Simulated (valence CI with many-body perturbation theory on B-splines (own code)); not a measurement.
# Forbidden lines of Fm67+

Level of theory: relativistic CI+MBPT: five valence electrons over a frozen Dirac-Fock core [Ar] 3d10, radial functions for each j: 11 s, 11 p, 10 d, 8 f, 5 g, 2 h, with the one-electron correlation potential Σ1, the two-electron term Σ2, the three-electron term Σ3, Breit, model QED; selected CI, second order for the rest, scaled by the run's own slope (own B-spline code, finite nucleus).

No measured spectrum was set against this ion. As an estimate, large intervals hold to a few tenths of a per cent, small ones and those within an open d or f shell to about a per cent. Among the levels kept, up to 2100 cm⁻¹ of a level comes from second order outside the variational space, and about a tenth of that is noise between levels of different J, which matters for small intervals.

Lines 1 to 23 of 23 in falling wavelength, among levels below 1484.0 eV, chosen from the decays that carry over 1 % of a level's rate. Wavelengths and rates use the calculated energies. Electric multipoles are in the length gauge with retardation, E1 and E2 with the static RPA response of the core. M1 uses the relativistic operator with retardation. Weak lines are less certain than strong ones. Lines between different terms over intervals too small for the method are left out, as are lines whose strength nearly cancels.

Levels are named by their leading jj configuration (3d3/2^4 stands for four electrons in 3d with j = 3/2), which in mixed levels can hold well under half, so a name can repeat and another be missing. Letters in brackets count levels of one name in rising energy.

| λ vac (nm) | Upper | Lower | Type | A (s⁻¹) | Branch % |
| --- | --- | --- | --- | --- | --- |
| 12.76 | (4s^2 4p1/2 4p3/2 4d5/2) J=9/2 | (4s^2 4p1/2 4p3/2 4d3/2) J=7/2 | M1 | 5.29e+06 | 3.3 |
| 2.670 | (4s^2 4p3/2^2 4d5/2) J=9/2 | (4s^2 4p1/2 4p3/2 4d5/2) J=7/2 [b] | M1 | 2.79e+08 | 1.3 |
| 2.649 | (4s^2 4p1/2 4p3/2 4d5/2) J=7/2 [a] | (4s^2 4p1/2^2 4d5/2) J=5/2 | M1 | 5.69e+08 | 17.0 |
| 2.598 | (4s^2 4p1/2 4p3/2 4d5/2) J=9/2 | (4s^2 4p1/2^2 4d5/2) J=5/2 | E2 | 7.94e+07 | 50.0 |
| 2.579 | (4s^2 4p3/2^2 4d5/2) J=5/2 [a] | (4s^2 4p1/2 4p3/2 4d5/2) J=3/2 [b] | M1 | 3.58e+08 | 4.4 |
| 2.575 | (4s^2 4p1/2 4p3/2 4d3/2) J=1/2 [a] | (4s^2 4p1/2^2 4d3/2) J=3/2 | M1 | 6.23e+08 | 1.6 |
| 2.573 | (4s^2 4p1/2 4p3/2^2) J=3/2 | (4s^2 4p1/2^2 4p3/2) J=3/2 | M1 | 9.83e+08 | 95.5 |
| 2.573 | (4s^2 4p1/2 4p3/2^2) J=3/2 | (4s^2 4p1/2^2 4p3/2) J=3/2 | E2 | 4.40e+07 | 4.3 |
| 2.566 | (4s^2 4p3/2^3) J=3/2 | (4s^2 4p1/2 4p3/2^2) J=1/2 | M1 | 2.45e+08 | 3.9 |
| 2.552 | (4s^2 4p3/2^2 4d5/2) J=9/2 | (4s^2 4p1/2 4p3/2 4d5/2) J=9/2 | M1 | 4.03e+08 | 1.9 |
| 2.532 | (4s^2 4p1/2 4p3/2^2) J=5/2 | (4s^2 4p1/2^2 4p3/2) J=3/2 | M1 | 1.66e+08 | 46.9 |
| 2.532 | (4s^2 4p1/2 4p3/2^2) J=5/2 | (4s^2 4p1/2^2 4p3/2) J=3/2 | E2 | 1.58e+08 | 44.8 |
| 2.510 | (4s^2 4p3/2^3) J=3/2 | (4s^2 4p1/2 4p3/2^2) J=5/2 | M1 | 2.60e+08 | 4.1 |
| 2.510 | (4s^2 4p3/2^3) J=3/2 | (4s^2 4p1/2 4p3/2^2) J=5/2 | E2 | 2.54e+08 | 4.0 |
| 2.504 | (4s^2 4p3/2^2 4d5/2) J=9/2 | (4s^2 4p1/2 4p3/2 4d5/2) J=7/2 [a] | M1 | 3.09e+08 | 1.4 |
| 2.478 | (4s^2 4p1/2 4p3/2^2) J=1/2 | (4s^2 4p1/2^2 4p3/2) J=3/2 | M1 | 5.28e+08 | 80.8 |
| 2.478 | (4s^2 4p1/2 4p3/2^2) J=1/2 | (4s^2 4p1/2^2 4p3/2) J=3/2 | E2 | 1.26e+08 | 19.2 |
| 2.471 | (4s^2 4p3/2^3) J=3/2 | (4s^2 4p1/2 4p3/2^2) J=3/2 | M1 | 1.05e+09 | 16.7 |
| 2.458 | (4s^2 4p3/2^2 4d5/2) J=5/2 [a] | (4s^2 4p1/2 4p3/2 4d5/2) J=3/2 [a] | M1 | 8.81e+07 | 1.1 |
| 2.449 | (4s^2 4p3/2^2 4d5/2) J=5/2 [a] | (4s^2 4p1/2 4p3/2 4d5/2) J=9/2 | E2 | 1.24e+08 | 1.5 |
| 2.406 | (4s^2 4p3/2^2 4d5/2) J=5/2 [a] | (4s^2 4p1/2 4p3/2 4d5/2) J=7/2 [a] | M1 | 5.62e+08 | 7.0 |
| 1.358 | (4s 4p1/2^2 4p3/2 4d3/2) J=7/2 | (4s^2 4p1/2^2 4p3/2) J=3/2 | E2 | 1.86e+09 | 1.3 |
| 1.354 | (4s 4p1/2^2 4d3/2^2) J=5/2 | (4s^2 4p1/2^2 4d3/2) J=3/2 | E2 | 3.53e+09 | 1.5 |

Timing: the calculation behind this took 5 min (wall time) on one thread of Arm Neoverse V2. The host was shared, so the time is rough.
